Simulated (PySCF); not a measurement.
A PySCF script (with the pyscf-properties extension) for the NMR shieldings of SMILES C#[C][Ge@@H]1[CH2]C=C[C@H]1F, C$_{6}$H$_{7}$FGe, on a GFN2-xTB geometry:

```python
import basis_set_exchange as bse
import numpy as np
from pyscf import gto, dft
from pyscf.prop import nmr

atoms = """
C     3.166996    1.322483    0.456681
C     2.204130    0.897034   -0.125705
Ge    0.660619    0.218691   -1.009422
C    -1.029086    1.133543   -0.489279
C    -1.889277    0.013836    0.014513
C    -1.412522   -1.214175    0.144838
C     0.006479   -1.508275   -0.229406
F     0.055414   -2.534064   -1.169062
H     4.012909    1.696574    0.960617
H     0.960835    0.122661   -2.481355
H    -1.529214    1.661341   -1.302139
H    -0.857545    1.863089    0.304884
H    -2.912408    0.248638    0.275738
H    -2.019137   -2.038088    0.491084
H     0.577392   -1.875298    0.630448
"""
names = dict.fromkeys(["C", "Ge", "F", "H"], "pcSseg-1")
basis = {el: gto.basis.parse(bse.get_basis(n, elements=[el], fmt="nwchem")) for el, n in names.items()}
mol = gto.M(atom=atoms, basis=basis, charge=0, verbose=0)
mf = dft.RKS(mol, xc="PBE0")
mf.grids.level = 2
mf.grids.alignment = dft.numint.BLKSIZE   # the property module wants whole blocks of grid points
mf.conv_tol = 1e-9
mf.kernel()

calc = nmr.RKS(mf)   # GIAO
C = mf.mo_coeff
Co = C[:, mf.mo_occ > 0]
resp = mf.gen_response(singlet=True, hermi=2)
def vind(x):   # induced exchange potential for any number of trial vectors
    d = np.einsum("pi,xij,qj->xpq", C, 2 * x.reshape(-1, C.shape[1], Co.shape[1]), Co, optimize=True)
    return np.einsum("xpq,pi,qj->xij", resp(d - d.transpose(0, 2, 1)), C, Co, optimize=True).ravel()
mo1, _ = nmr.rhf.solve_mo1(calc, with_cphf=vind)
sigma = calc.kernel(mo1)
for i, s in enumerate(sigma):   # ppm
    w = np.linalg.eigvalsh((s + s.T) / 2)
    print("%2d %-2s iso %8.1f  s11 %8.1f  s22 %8.1f  s33 %8.1f" % (i, mol.atom_pure_symbol(i), w.mean(), *w))
```

Task: Give the expected output.

Result: 
```
 0 C  iso     82.5  s11     -3.4  s22     -1.4  s33    252.2
 1 C  iso     99.5  s11      1.0  s22      4.0  s33    293.3
 2 Ge iso   1435.5  s11   1356.4  s22   1436.3  s33   1513.8
 3 C  iso    163.5  s11    148.7  s22    157.1  s33    184.7
 4 C  iso     43.3  s11    -62.2  s22     47.8  s33    144.4
 5 C  iso     45.9  s11    -60.2  s22     61.9  s33    136.0
 6 C  iso     88.1  s11     47.0  s22     80.1  s33    137.2
 7 F  iso    397.9  s11    353.5  s22    409.8  s33    430.6
 8 H  iso     29.8  s11     24.4  s22     24.5  s33     40.4
 9 H  iso     26.8  s11     20.3  s22     21.8  s33     38.4
10 H  iso     29.5  s11     24.6  s22     27.2  s33     36.9
11 H  iso     29.7  s11     24.7  s22     27.8  s33     36.6
12 H  iso     25.3  s11     22.6  s22     26.5  s33     26.8
13 H  iso     25.2  s11     23.1  s22     25.5  s33     26.9
14 H  iso     25.7  s11     22.8  s22     26.3  s33     28.1
```

These numbers come from an equivalent density-fitted implementation of the same equations, which agrees with the script to about 0.01 ppm for H and up to a few tenths of a ppm for heavy atoms, so last digits may differ.

Relativistic effects, spin–orbit coupling among them, are left out; they matter for Ge and for the light atoms bonded to it.

Size and cost of the density-fitted run: 195 basis functions, 33 s wall time on 1 thread of an Arm Neoverse V2, shared host; peak memory 0.8 GiB.
